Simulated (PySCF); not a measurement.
# Field gradients at the hydrogen positions

Species: Ti(C5H4Me)F3, C₆H₇F₃Ti (singlet state).
Z-matrix (Å and degrees, PBE0-D3(BJ)/def2-SVP geometry), rows numbered from 1:
```
Ti
C   1  2.3527
C   2  1.4926  1  118.51
C   2  1.4195  1   72.57  3   122.77
C   4  1.4139  1   72.80  2  -116.72
C   5  1.4164  1   72.78  4  -115.84
C   6  1.4124  1   72.31  5  -116.07
H   3  1.0992  2  111.05  1   -57.48
H   3  1.1021  2  110.73  1  -177.18
H   3  1.0990  2  111.18  1    63.05
H   4  1.0893  1  117.08  2   121.10
H   5  1.0894  1  118.01  4   122.21
H   6  1.0893  1  117.83  5   121.76
H   7  1.0894  1  117.23  2  -121.07
F   1  1.7549  2   93.70  4   170.63
F   1  1.7535  2   98.65  4    66.33
F   1  1.7520  2  145.34  4   -65.71
```

Level: PBE0/pcSseg-1 (pcSseg-2 on Ti) (PySCF, non-relativistic); Q(2H) = 0.00286 b; rigid geometry, the same for H and D, with no vibrational averaging.

**Question.** What are Vzz, η and χzz (234.96 MHz × Q × Vzz) at all hydrogens?

**Answer.** 
```tsv
atom	bonded to	bond length (Å)	Vzz (au)	η	χzz (kHz)
H8	C3	1.099	0.2894	0.03	194
H9	C3	1.102	0.2892	0.02	194
H10	C3	1.099	0.2905	0.04	195
H11	C4	1.089	0.3093	0.06	208
H12	C5	1.089	0.3100	0.06	208
H13	C6	1.089	0.3099	0.06	208
H14	C7	1.089	0.3093	0.06	208
```

Isolated species at its PBE0-D3(BJ)/def2-SVP geometry, gas phase. The small basis limits the accuracy of the gradients.

The run behind these numbers computed NMR shieldings as well. Hardware: an AMD EPYC 7R43 with 2 threads, on a shared host. Cost: 45 s wall, 1.8 min CPU (with the writing of density and orbital grids), 2.2 GiB resident at most.
